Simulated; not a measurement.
Task: Bh2+, configuration [Rn] 5f14 6d4.5 7s0.5 (fractional occupations, a model configuration). Method: scalar-relativistic Kohn-Sham, BLYP, spin-unpolarised, spherical densities, finite nucleus; Fermi nuclear charge, rms radius 5.97 fm (estimated from 0.836 A^(1/3) + 0.57 fm); computed with a radial shooting solver on a logarithmic mesh with Libxc functionals. Some entries of the table are withheld. Estimate them.

orbital,occ.,eigenvalue (hartree),<r^2> (bohr^2)
1s,2,-6243.495,0.0001649
2s,2,(1),0.002412
2p,6,-963.9836,0.002397
3s,2,-329.2048,0.01559
3p,6,-254.0664,0.01808
3d,10,-203.8334,0.01533
4s,2,-91.79877,0.06996
4p,6,-67.43125,0.08631
4d,10,(2),0.09307
4f,14,(3),0.08547
5s,2,-22.99067,0.2756
5p,6,-14.99859,0.3640
5d,10,-8.20212,0.4774
6s,2,-4.23160,1.234
6p,6,-2.25269,(4)
5f,14,-1.97701,0.8126
7s,0.5,-0.82344,7.559
6d,4.5,-0.76788,(5)

Result: 
(1) 2s eigenvalue (hartree): -1243.499
(2) 4d eigenvalue (hartree): -48.29399
(3) 4f eigenvalue (hartree): -29.84476
(4) 6p <r^2> (bohr^2): 1.973
(5) 6d <r^2> (bohr^2): 4.586

Timing: the run behind this took 0.19 s of wall time on one thread (processor not recorded).
